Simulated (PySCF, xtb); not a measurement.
Al2(mu-Br)2(H)4 (Al₂Br₂H₄), SMILES [Br][AlH2].[AlH2][Br] (of the two monomers; the molecule is their bridged dimer), neutral, multiplicity 1.

GFN2-xTB (xtb) at its own geometry gives an orbital gap of 5.81 eV and a dipole moment of 0.04 D.

Geometry: PBE0-D3(BJ)/def2-SVP. The isomer is the one that the SMILES or the coordinates give; other isomers of the formula were not compared.

Task: What does ωB97X/def2-TZVP (PySCF) give? (The exact figures need the calculation; the answer reports its results.)

Result: gap 11.49 eV (levels -10.61 and 0.88 eV), dipole 0.01 D.
